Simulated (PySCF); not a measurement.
Members of one series of related molecules.

All values: PBE0/pcSseg-1 (PySCF) at GFN2-xTB geometries, gas phase, one conformer each.

(1) Rank by HOMO energy, lowest first.
A. `F[SiH2]O[C@@H]1[C@H](C[SiH3])C1=C`
B. `[SiH2](F)O[C@H]1C(C1)=C`
C. `C=C1[C@@H](OC)[C@@H]1O[SiH2]F`
D. `[C@@H]1(O[SiH2]F)C([C@H]1C1CC1)=C`
E. `C=C1[C@@H](OC=O)[C@@H]1O[SiH2]F`

(2) Rank by HOMO–LUMO gap, lowest first.
A. `C=C1[C@@H](CF)[C@H]1O[SiH2]F`
B. `C=C1[C@@H](OC)[C@@H]1O[SiH2]F`
C. `C=C1[C@@H](O)[C@@H]1O[SiH2]F`
D. `C=C(C)[C@@H]1C(=C)[C@@H]1O[SiH2]F`
E. `C=C1[C@@H](C[SiH3])[C@H]1O[SiH2]F`

(3) Rank by the lowest Hirshfeld charge on any atom, highest value first.
A. `C=C1[C@@H](C(=O)O)[C@@H]1O[SiH2]F`
B. `C=C1[C@@H](OC=O)[C@@H]1O[SiH2]F`
C. `C([C@H]1[C@H](C1=C)O[SiH2]F)[SiH3]`
D. `C=C1[C@@H](CO)[C@@H]1O[SiH2]F`

## Answers

(1) E (-8.02 eV), B (-7.80 eV), A (-7.65 eV), D (-7.49 eV), C (-7.20 eV).

(2) B (6.50 eV), D (6.77 eV), C (7.05 eV), E (7.22 eV), A (7.41 eV).

(3) C (-0.216 e), D (-0.232 e), B (-0.245 e), A (-0.278 e).

All values together:

```csv
SMILES,change,formula,μ (D),HOMO (eV),LUMO (eV),lowest IAO charge (e),highest IAO charge (e),lowest Hirshfeld charge (e),highest Hirshfeld charge (e)
C=C1C[C@H]1O[SiH2]F,parent,C4H7FOSi,1.81,-7.80,-0.33,-0.625 (O),+1.287 (Si),-0.217 (F),+0.477 (Si)
C=C1[C@@H](C[SiH3])[C@H]1O[SiH2]F,H on C replaced by CH2SiH3,C5H11FOSi2,2.05,-7.65,-0.43,-0.626 (O),+1.286 (Si),-0.216 (F),+0.477 (Si)
C=C(C)[C@@H]1C(=C)[C@@H]1O[SiH2]F,H on C replaced by isopropenyl,C7H11FOSi,3.12,-7.29,-0.51,-0.614 (O),+1.280 (Si),-0.215 (F),+0.448 (Si)
C=C1[C@@H](C(=O)O)[C@@H]1O[SiH2]F,H on C replaced by COOH,C5H7FO3Si,1.31,-7.96,-0.64,-0.620 (O),+1.314 (Si),-0.278 (O),+0.488 (Si)
C=C1[C@@H](O[SiH2]F)[C@@H]1C1CC1,H on C replaced by cPr,C7H11FOSi,1.93,-7.49,-0.33,-0.624 (O),+1.285 (Si),-0.216 (O/F),+0.476 (Si)
C=C1[C@@H](OCC)[C@H]1O[SiH2]F,H on C replaced by OC2H5,C6H11FO2Si,5.14,-7.54,-0.81,-0.609 (O),+1.271 (Si),-0.226 (F),+0.425 (Si)
C=C1[C@@H](O)[C@@H]1O[SiH2]F,H on C replaced by OH,C4H7FO2Si,2.89,-7.70,-0.65,-0.622 (O),+1.286 (Si),-0.223 (O),+0.480 (Si)
C=C1[C@@H](CF)[C@H]1O[SiH2]F,H on C replaced by CH2F,C5H8F2OSi,2.72,-7.97,-0.56,-0.624 (O),+1.274 (Si),-0.212 (O),+0.476 (Si)
C=C1[C@@H](OC)[C@@H]1O[SiH2]F,H on C replaced by OCH3,C5H9FO2Si,0.96,-7.20,-0.70,-0.617 (O),+1.268 (Si),-0.216 (O),+0.468 (Si)
C=C[C@@H]1C(=C)[C@@H]1O[SiH2]F,H on C replaced by vinyl,C6H9FOSi,2.83,-7.22,-0.54,-0.614 (O),+1.285 (Si),-0.211 (O/F),+0.464 (Si)
C=C1[C@@H](CO)[C@@H]1O[SiH2]F,H on C replaced by CH2OH,C5H9FO2Si,2.68,-7.70,-0.55,-0.618 (O),+1.272 (Si),-0.232 (O),+0.470 (Si)
C=C1[C@@H](OC=O)[C@@H]1O[SiH2]F,H on C replaced by OCHO,C5H7FO3Si,2.58,-8.02,-0.96,-0.620 (O),+1.278 (Si),-0.245 (O),+0.480 (Si)
```

Conformers: `[CH2:1]=[C:2]1[CH2:3][C@H:4]1[O:5][SiH2:6][F:7]` with C3–C4–O5–Si6 147°, C4–O5–Si6–F7 64°; `[CH2:1]=[C:2]1[C@@H:3]([CH2:4][SiH3:5])[C@H:6]1[O:7][SiH2:8][F:9]` with C2–C3–C4–Si5 146°, C3–C6–O7–Si8 140°, C6–O7–Si8–F9 70°; `[CH2:1]=[C:2]([CH3:3])[C@@H:4]1[C:5](=[CH2:6])[C@@H:7]1[O:8][SiH2:9][F:10]` with C1–C2–C4–C5 -17°, C5–C7–O8–Si9 -34°, C7–O8–Si9–F10 164°; `[CH2:1]=[C:2]1[C@@H:3]([C:4](=[O:5])[OH:6])[C@@H:7]1[O:8][SiH2:9][F:10]` with C2–C3–C4–O5 39°, C3–C4–O6–H 180°, C3–C7–O8–Si9 171°, C7–O8–Si9–F10 179°; `[CH2:1]=[C:2]1[C@@H:3]([O:4][SiH2:5][F:6])[C@@H:7]1[CH:8]1[CH2:9][CH2:10]1` with C2–C3–O4–Si5 146°, C3–O4–Si5–F6 64°, C3–C7–C8–C9 -127°; `[CH2:1]=[C:2]1[C@@H:3]([O:4][CH2:5][CH3:6])[C@H:7]1[O:8][SiH2:9][F:10]` with C2–C3–O4–C5 -93°, C3–O4–C5–C6 64°, C3–C7–O8–Si9 12°, C7–O8–Si9–F10 170°; `[CH2:1]=[C:2]1[C@@H:3]([OH:4])[C@@H:5]1[O:6][SiH2:7][F:8]` with C2–C3–O4–H -63°, C3–C5–O6–Si7 89°, C5–O6–Si7–F8 63°; `[CH2:1]=[C:2]1[C@@H:3]([CH2:4][F:5])[C@H:6]1[O:7][SiH2:8][F:9]` with C2–C3–C4–F5 -98°, C3–C6–O7–Si8 89°, C6–O7–Si8–F9 -69°; `[CH2:1]=[C:2]1[C@@H:3]([O:4][CH3:5])[C@@H:6]1[O:7][SiH2:8][F:9]` with C2–C3–O4–C5 152°, C3–C6–O7–Si8 -49°, C6–O7–Si8–F9 63°; `[CH2:1]=[CH:2][C@@H:3]1[C:4](=[CH2:5])[C@@H:6]1[O:7][SiH2:8][F:9]` with C1–C2–C3–C4 -156°, C4–C6–O7–Si8 -36°, C6–O7–Si8–F9 163°; `[CH2:1]=[C:2]1[C@@H:3]([CH2:4][OH:5])[C@@H:6]1[O:7][SiH2:8][F:9]` with C2–C3–C4–O5 155°, C3–C4–O5–H -52°, C3–C6–O7–Si8 -53°, C6–O7–Si8–F9 63°; `[CH2:1]=[C:2]1[C@@H:3]([O:4][CH:5]=[O:6])[C@@H:7]1[O:8][SiH2:9][F:10]` with C2–C3–O4–C5 164°, C3–O4–C5–O6 0°, C3–C7–O8–Si9 83°, C7–O8–Si9–F10 68°.

Give the shifts from the parent, `C=C1C[C@H]1O[SiH2]F`.

| SMILES | change in μ (D) | change in HOMO (eV) | change in LUMO (eV) |
| --- | --- | --- | --- |
| C=C1[C@@H](C[SiH3])[C@H]1O[SiH2]F | +0.24 | +0.15 | -0.10 |
| C=C(C)[C@@H]1C(=C)[C@@H]1O[SiH2]F | +1.31 | +0.51 | -0.18 |
| C=C1[C@@H](C(=O)O)[C@@H]1O[SiH2]F | -0.50 | -0.16 | -0.31 |
| C=C1[C@@H](O[SiH2]F)[C@@H]1C1CC1 | +0.12 | +0.31 | 0.00 |
| C=C1[C@@H](OCC)[C@H]1O[SiH2]F | +3.33 | +0.26 | -0.48 |
| C=C1[C@@H](O)[C@@H]1O[SiH2]F | +1.08 | +0.10 | -0.32 |
| C=C1[C@@H](CF)[C@H]1O[SiH2]F | +0.91 | -0.17 | -0.23 |
| C=C1[C@@H](OC)[C@@H]1O[SiH2]F | -0.85 | +0.60 | -0.37 |
| C=C[C@@H]1C(=C)[C@@H]1O[SiH2]F | +1.02 | +0.58 | -0.21 |
| C=C1[C@@H](CO)[C@@H]1O[SiH2]F | +0.87 | +0.10 | -0.22 |
| C=C1[C@@H](OC=O)[C@@H]1O[SiH2]F | +0.77 | -0.22 | -0.63 |

Time and hardware: 12 timed runs behind this (PBE0/pcSseg-1 NMR shielding; inputs of 14 to 21 atoms) needed 45 s to 1.9 min of wall time each (median 79 s), on one thread of Arm Neoverse N1. The hosts were shared with other jobs.
